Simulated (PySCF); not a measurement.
C₂F₃O₂, charge -1, singlet, at a GFN2-xTB geometry (a state made from the parent by changing its charge) (in this run its highest filled SCF level lies above zero, so its values depend strongly on the basis, on diffuse functions most of all); MP2/STO-3G (PySCF).

PySCF was given this input:
```python
from pyscf import gto, scf, mp

mol = gto.M(
    atom='''
O     1.46064015   -1.26075785    0.19324123
C     1.11662273   -0.10515873    0.01193788
O     1.70559003    0.94756873   -0.16051919
C    -0.52725742    0.05945993   -0.00506733
F    -1.12424353   -0.41863818    1.11869787
F    -0.96678271    1.33724450   -0.11999282
F    -1.11631080   -0.60975015   -1.03237168
''',
    basis='sto-3g',
    charge=-1,
    verbose=5,
)

mf = scf.RHF(mol)
mf.kernel()

pt = mp.MP2(mf)
pt.kernel()
print('E(MP2) = %.10f' % pt.e_tot)
```

Output, abridged:

```
PySCF version 2.14.0

[INPUT] verbose = 5
[INPUT] max_memory = 4000
[INPUT] num. atoms = 7
[INPUT] num. electrons = 56
[INPUT] charge = -1
[INPUT] spin (= nelec alpha-beta = 2S) = 0
[INPUT] symmetry False subgroup None
[INPUT] Mole.unit = angstrom
[INPUT] Symbol           X                Y                Z      unit          X                Y                Z       unit  Magmom
[...]
[INPUT] ---------------- BASIS SET ----------------
[INPUT] l, kappa, [nprim/nctr], expnt,             c_1 c_2 ...
[INPUT] F
[...]
                                30.360812         0.53532814
                                8.2168207         0.44463454
[...]
                                1.5022812         0.39951283
                                0.4885885         0.70011547
[...]
                                1.5022812         0.60768372
                                0.4885885         0.39195739
[INPUT] O
[...]
                                23.808861         0.53532814
                                6.4436083         0.44463454
[...]
                                1.1695961         0.39951283
                                0.380389          0.70011547
[...]
                                1.1695961         0.60768372
                                0.380389          0.39195739
[INPUT] C
[...]
                                13.045096         0.53532814
                                3.5305122         0.44463454
[...]
                                0.6834831         0.39951283
                                0.2222899         0.70011547
[...]
                                0.6834831         0.60768372
                                0.2222899         0.39195739

nuclear repulsion = 319.816385060299
number of shells = 21
number of NR pGTOs = 105
number of NR cGTOs = 35
basis = sto-3g
ecp = {}

******** <class 'pyscf.scf.hf.RHF'> ********
method = RHF
initial guess = minao
damping factor = 0
level_shift factor = 0
DIIS = <class 'pyscf.scf.diis.CDIIS'>
diis_start_cycle = 1
diis_space = 8
diis_damp = 0
SCF conv_tol = 1e-09
SCF conv_tol_grad = None
SCF max_cycles = 50
direct_scf = True
direct_scf_tol = 1e-13
Set gradient conv threshold to 3.16228e-05
Initial guess from minao.
E1 = -1348.6027314040361  E2 = 511.11901551921125  Ecoul = 567.836244824689  Exc = -56.7172293054777
init E= -517.667330824526
cond(S) = 8.047078366601593
[...]
  mo_energy =
[-26.36967366 -26.36827182 -26.36777767 -20.63067578 -20.6301848
 -11.13594003 -11.1114993   -2.07256342  -1.84430275  -1.79008755
  -1.78764401  -1.56062906  -1.08742587  -0.87694733  -0.82973659
  -0.82843161  -0.76532478  -0.67740062  -0.67665631  -0.63613372
  -0.62890663  -0.61971996  -0.61351127  -0.61280518  -0.6109498
  -0.45141364  -0.43374662  -0.29863808   0.09691571   0.326098
   0.37612781   0.42872689   0.48097824   0.58209952   0.92138274]
E1 = -1373.3439506119837  E2 = 537.4381074607397  Ecoul = 596.4226127710759  Exc = -58.9845053103362
cycle= 1 E= -516.089458090945  delta_E= 1.58  |g|= 1.05  |ddm|= 3.84
[...]
  mo_energy =
[-2.56406804e+01 -2.56400980e+01 -2.56363784e+01 -1.96116279e+01
 -1.96099470e+01 -1.14706217e+01 -1.12214503e+01 -1.45130362e+00
 -1.31704421e+00 -1.31365856e+00 -1.09270876e+00 -9.40166805e-01
 -7.55477780e-01 -5.74250304e-01 -5.00283538e-01 -4.93284300e-01
 -3.04334674e-01 -2.99913797e-01 -2.97717283e-01 -2.64745130e-01
 -2.57119036e-01 -2.54412857e-01 -2.52732868e-01 -2.37755546e-01
 -1.67512860e-01  7.25270968e-03  5.48251035e-02  7.13668705e-02
  5.44610433e-01  6.01540952e-01  6.25712981e-01  6.79176757e-01
  7.43007067e-01  1.10779062e+00  1.33459050e+00]
E1 = -1374.9140738117774  E2 = 538.7209889588337  Ecoul = 596.875796340089  Exc = -58.154807381255296
cycle= 2 E= -516.376699792645  delta_E= -0.287  |g|= 0.523  |ddm|= 1.97
[...]
  mo_energy =
[-2.57087575e+01 -2.57073500e+01 -2.57068776e+01 -1.98604466e+01
 -1.98576380e+01 -1.10241926e+01 -1.08560285e+01 -1.38202175e+00
 -1.27811709e+00 -1.27763258e+00 -1.05993494e+00 -9.50840709e-01
 -6.25542067e-01 -4.87933787e-01 -4.33411015e-01 -4.30177936e-01
 -3.16702865e-01 -2.93215670e-01 -2.90607176e-01 -2.52833265e-01
 -2.50459894e-01 -2.40768114e-01 -2.39949694e-01 -2.35223202e-01
 -2.16796118e-01 -3.12244154e-02  6.19878789e-03  8.31990526e-03
  6.13898879e-01  7.93494825e-01  7.98278798e-01  8.34393200e-01
  8.85020985e-01  1.13367185e+00  1.42213707e+00]
E1 = -1374.3610485565182  E2 = 538.0926853475228  Ecoul = 596.4930951893233  Exc = -58.400409841800524
cycle= 3 E= -516.451978148697  delta_E= -0.0753  |g|= 0.0574  |ddm|= 0.677
[...]
  mo_energy =
[-2.57298506e+01 -2.57296516e+01 -2.57283579e+01 -1.98499190e+01
 -1.98497293e+01 -1.09770161e+01 -1.08859687e+01 -1.38346910e+00
 -1.28380281e+00 -1.28214565e+00 -1.06050532e+00 -9.50808630e-01
 -6.23374891e-01 -4.88945291e-01 -4.35426911e-01 -4.31696368e-01
 -3.16015939e-01 -3.03616997e-01 -3.00202832e-01 -2.63827571e-01
 -2.54836724e-01 -2.48725709e-01 -2.46625121e-01 -2.42597196e-01
 -2.18146862e-01 -3.16647185e-02  2.48054981e-03  1.61309041e-02
  6.20647502e-01  8.10000904e-01  8.13457490e-01  8.48964633e-01
  9.00137054e-01  1.13623987e+00  1.42075819e+00]
E1 = -1374.3607134177064  E2 = 538.0902041962053  Ecoul = 596.4884155955062  Exc = -58.398211399300976
cycle= 4 E= -516.454124161203  delta_E= -0.00215  |g|= 0.0155  |ddm|= 0.14
[...]
  mo_energy =
[-2.57268475e+01 -2.57266637e+01 -2.57261163e+01 -1.98541021e+01
 -1.98519414e+01 -1.09893528e+01 -1.08743084e+01 -1.38428489e+00
 -1.28382801e+00 -1.28249926e+00 -1.05878380e+00 -9.49898298e-01
 -6.23838698e-01 -4.89378804e-01 -4.35654918e-01 -4.31998031e-01
 -3.15796388e-01 -3.03666820e-01 -3.00530373e-01 -2.64248466e-01
 -2.54150972e-01 -2.48585681e-01 -2.46823071e-01 -2.40702105e-01
 -2.17999754e-01 -3.37865473e-02 -5.82278311e-05  1.75174597e-02
  6.21006458e-01  8.07781750e-01  8.13599688e-01  8.46158074e-01
  8.96946416e-01  1.13870632e+00  1.42262260e+00]
E1 = -1374.35350949192  E2 = 538.0828461416291  Ecoul = 596.4809946230858  Exc = -58.3981484814567
cycle= 5 E= -516.454278289992  delta_E= -0.000154  |g|= 0.00318  |ddm|= 0.0405
[...]
  mo_energy =
[-2.57274769e+01 -2.57272945e+01 -2.57267220e+01 -1.98519870e+01
 -1.98515589e+01 -1.09887122e+01 -1.08739449e+01 -1.38445244e+00
 -1.28408348e+00 -1.28273594e+00 -1.05828255e+00 -9.49290235e-01
 -6.23720643e-01 -4.89170733e-01 -4.35558108e-01 -4.31913845e-01
 -3.15406048e-01 -3.04046029e-01 -3.00919537e-01 -2.64775755e-01
 -2.53777448e-01 -2.48790574e-01 -2.47110163e-01 -2.39861060e-01
 -2.17310493e-01 -3.34646589e-02  3.71373379e-04  1.85219552e-02
  6.20668526e-01  8.07406002e-01  8.13498597e-01  8.45817814e-01
  8.96464435e-01  1.13881827e+00  1.42273866e+00]
E1 = -1374.3507322531827  E2 = 538.0800608322405  Ecoul = 596.4781875823802  Exc = -58.39812675013968
cycle= 6 E= -516.454286360644  delta_E= -8.07e-06  |g|= 0.000897  |ddm|= 0.0102
[...]
  mo_energy =
[-2.57277215e+01 -2.57275362e+01 -2.57270860e+01 -1.98526773e+01
 -1.98508120e+01 -1.09889936e+01 -1.08734541e+01 -1.38461606e+00
 -1.28421648e+00 -1.28292952e+00 -1.05813713e+00 -9.49150817e-01
 -6.23833492e-01 -4.89266792e-01 -4.35747370e-01 -4.32107588e-01
 -3.15385984e-01 -3.04171552e-01 -3.01083580e-01 -2.64936454e-01
 -2.53775831e-01 -2.48943664e-01 -2.47288104e-01 -2.39844622e-01
 -2.17253730e-01 -3.34320959e-02  2.88032235e-04  1.87680013e-02
  6.20924729e-01  8.07365910e-01  8.13682515e-01  8.45800247e-01
  8.96409753e-01  1.13906458e+00  1.42302665e+00]
E1 = -1374.3504045281973  E2 = 538.0797326667034  Ecoul = 596.4777275361123  Exc = -58.397994869408876
cycle= 7 E= -516.454286801195  delta_E= -4.41e-07  |g|= 0.000375  |ddm|= 0.00222
[...]
  mo_energy =
[-2.57277645e+01 -2.57275809e+01 -2.57270750e+01 -1.98523909e+01
 -1.98511498e+01 -1.09890782e+01 -1.08733481e+01 -1.38463961e+00
 -1.28425026e+00 -1.28293834e+00 -1.05811604e+00 -9.49135660e-01
 -6.23852946e-01 -4.89282314e-01 -4.35780170e-01 -4.32136993e-01
 -3.15387841e-01 -3.04191189e-01 -3.01089076e-01 -2.64951811e-01
 -2.53776637e-01 -2.48963142e-01 -2.47305891e-01 -2.39847772e-01
 -2.17265168e-01 -3.34309580e-02  2.50754251e-04  1.88144196e-02
  6.20969017e-01  8.07352456e-01  8.13722317e-01  8.45789619e-01
  8.96401988e-01  1.13910414e+00  1.42307795e+00]
E1 = -1374.3503649161805  E2 = 538.0796929928092  Ecoul = 596.4776492565005  Exc = -58.3979562636913
cycle= 8 E= -516.454286863073  delta_E= -6.19e-08  |g|= 0.000101  |ddm|= 0.000695
[...]
  mo_energy =
[-2.57277350e+01 -2.57275509e+01 -2.57270583e+01 -1.98524401e+01
 -1.98511252e+01 -1.09890769e+01 -1.08733551e+01 -1.38462780e+00
 -1.28423551e+00 -1.28292921e+00 -1.05812214e+00 -9.49142205e-01
 -6.23843534e-01 -4.89271928e-01 -4.35766160e-01 -4.32123147e-01
 -3.15390608e-01 -3.04176074e-01 -3.01076274e-01 -2.64936150e-01
 -2.53770209e-01 -2.48950534e-01 -2.47294652e-01 -2.39842994e-01
 -2.17279137e-01 -3.34384645e-02  2.44060095e-04  1.88266030e-02
  6.20951091e-01  8.07348505e-01  8.13714984e-01  8.45784398e-01
  8.96401284e-01  1.13908880e+00  1.42306525e+00]
E1 = -1374.3503373044343  E2 = 538.0796653741493  Ecoul = 596.4776083311359  Exc = -58.39794295698664
cycle= 9 E= -516.454286869986  delta_E= -6.91e-09  |g|= 1.02e-05  |ddm|= 0.000314
[...]
  mo_energy =
[-2.57277351e+01 -2.57275510e+01 -2.57270574e+01 -1.98524439e+01
 -1.98511298e+01 -1.09890758e+01 -1.08733551e+01 -1.38462746e+00
 -1.28423513e+00 -1.28292854e+00 -1.05812338e+00 -9.49143673e-01
 -6.23843396e-01 -4.89272243e-01 -4.35766393e-01 -4.32123328e-01
 -3.15391954e-01 -3.04175747e-01 -3.01075710e-01 -2.64935374e-01
 -2.53770891e-01 -2.48950360e-01 -2.47294446e-01 -2.39844960e-01
 -2.17281647e-01 -3.34400283e-02  2.42529859e-04  1.88261250e-02
  6.20951333e-01  8.07349744e-01  8.13715500e-01  8.45785558e-01
  8.96401950e-01  1.13908782e+00  1.42306508e+00]
E1 = -1374.3503331109218  E2 = 538.0796611805766  Ecoul = 596.4776032344449  Exc = -58.39794205386829
cycle= 10 E= -516.454286870047  delta_E= -6.03e-11  |g|= 1.52e-06  |ddm|= 2.85e-05
[...]
  mo_energy =
[-2.57277350e+01 -2.57275510e+01 -2.57270575e+01 -1.98524442e+01
 -1.98511300e+01 -1.09890758e+01 -1.08733550e+01 -1.38462743e+00
 -1.28423506e+00 -1.28292853e+00 -1.05812349e+00 -9.49143776e-01
 -6.23843339e-01 -4.89272265e-01 -4.35766366e-01 -4.32123308e-01
 -3.15392097e-01 -3.04175738e-01 -3.01075727e-01 -2.64935368e-01
 -2.53771016e-01 -2.48950349e-01 -2.47294451e-01 -2.39845062e-01
 -2.17281766e-01 -3.34402089e-02  2.42455244e-04  1.88260920e-02
  6.20951371e-01  8.07349903e-01  8.13715667e-01  8.45785716e-01
  8.96402035e-01  1.13908775e+00  1.42306511e+00]
E1 = -1374.3503335369467  E2 = 538.0796616066015  Ecoul = 596.4776035092659  Exc = -58.397941902664456
Extra cycle  E= -516.454286870047  delta_E=    0  |g|= 5.93e-07  |ddm|= 3.03e-06
converged SCF energy = -516.454286870047

******** <class 'pyscf.mp.mp2.RMP2'> ********
nocc = 28, nmo = 35
transform (ia|jb) incore
E(RMP2) = -516.694576692273  E_corr = -0.240289822225934
E(SCS-RMP2) = -516.697939777867  E_corr = -0.243652907819946
E_corr(same-spin) = -0.0515710140590489
E_corr(oppo-spin) = -0.188718808166886
E(MP2) = -516.6945766923
```
